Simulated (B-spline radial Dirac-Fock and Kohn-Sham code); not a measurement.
**Elastic scattering of 100 eV electrons by neutral californium**

Method: relativistic (Dirac) partial waves in the static field of the Dirac-Fock atom with Furness-McCarthy exchange, without polarisation or absorption potentials. Computed with an atomic code on a B-spline grid. Below a few hundred eV the neglected polarisation potential matters, most of all at small angles.

Input of the calculation (task.json; shells as n, l, electrons):

```json
{"items": [{
  "Z": 98,
  "q": 0,
  "cfg": [[1, 0, 2], [2, 0, 2], [2, 1, 6], [3, 0, 2], [3, 1, 6], [3, 2, 10], [4, 0, 2], [4, 1, 6], [4, 2, 10], [4, 3, 14], [5, 0, 2], [5, 1, 6], [5, 2, 10], [5, 3, 10], [6, 0, 2], [6, 1, 6], [7, 0, 2]],
  "A": 251,
  "rrms": 5.8435,
  "do": "elastic",
  "energies": [[100.0, 0]],
  "theta": [0, 10, 20, 30, 40, 50, 60, 70, 80, 90, 100, 110, 120, 130, 140, 150, 160, 170, 180]
}]}
```

Run with: `python xray2_run.py task.json out`

```tsv
θ (°)	dσ/dΩ (Å²/sr)	Sherman function
0	47.8	0.000
10	22.6	0.009
20	3.56	0.022
30	0.138	-0.268
40	0.285	-0.122
50	0.410	0.023
60	0.149	0.208
70	0.0219	0.784
80	0.128	-0.108
90	0.172	-0.228
100	0.101	-0.450
110	0.161	-0.180
120	0.375	0.001
130	0.407	0.056
140	0.137	0.150
150	0.0331	-0.125
160	0.604	-0.046
170	1.59	-0.017
180	2.09	0.000
```

The total elastic cross section is 9.26 Å², the first transport cross section 3.47 Å² and the second, weighted with (3/2) sin²θ, 2.75 Å². The mean deflection is ⟨1 − cos θ⟩ = 0.375, and 19 % of the collisions scatter beyond 90°.

On this grid of angles the cross section has minima near 30°, 70°, 100°, 150°, from interference among the few low partial waves with large phase shifts.
